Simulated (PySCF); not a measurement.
These compounds are isomers of formula C₃H₉FO₂Si₂.

A. `F[SiH2][C@@H]1C[C@@H](O[SiH3])O1`
B. `C[C@@H](F)[Si@@H](C=O)O[SiH3]`
C. SMILES C(O[SiH2]O/C=C\F)[SiH3]

Spectrum 1. ¹³C{¹H} NMR (computed): δ 102.7 (CH), 67.2 (CH), 37.3 (CH2).

Spectrum 2. ¹³C{¹H} NMR (computed): δ 142.6 (CH), 132.9 (CH), 49.1 (CH2).

Spectrum 3. ¹³C{¹H} NMR (computed): δ 253.6 (CH), 87.7 (CH), 19.9 (CH3).

Method: coordinates at the GFN2-xTB level, NMR shieldings at PBE0/pcSseg-1/GIAO, in PySCF 2.14 (fast rotation and ring inversion assumed for equivalent nuclei, in vacuum, one computed conformer, non-relativistic Hamiltonian).

References, each an isolated molecule treated in the same way: ¹³C (σ = 186.93 ppm) against TMS. Splittings of carbon signals by F and P are missing where no couplings were computed. Shifts are as computed. Against solution values, carbons near 30 ppm lie about +3 ppm off and those near 130 ppm about +5 ppm. Of 1309 compounds with measured shifts, 239 miss one by over three times the rms of a fit or turn the order of signals round; such compounds aren't used in these exercises.

Which spectrum belongs to which compound?

Answers

1–A, 2–C, 3–B.

- Spectrum 1 (A): 3 ¹³C signals; δC 102.7 is an sp3 carbon bearing two oxygens; δC 67.2 is an sp3 CH bonded to O and Si.
- Spectrum 2 (C): 3 ¹³C signals; δC 132.9 is an alkene carbon bearing oxygen; δC 49.1 is an sp3 CH2 bonded to O and Si.
- Spectrum 3 (B): 3 ¹³C signals; δC 87.7 is an sp3 CH bonded to F and Si; δC 19.9 is a methyl carbon.

Timing: 3 timed runs behind this (PBE0/pcSseg-1 NMR shielding; inputs of 17 atoms) took 48 to 72 s of wall time each, on one thread of Arm Neoverse N1 or Arm Neoverse V1. The hosts were shared with other jobs.
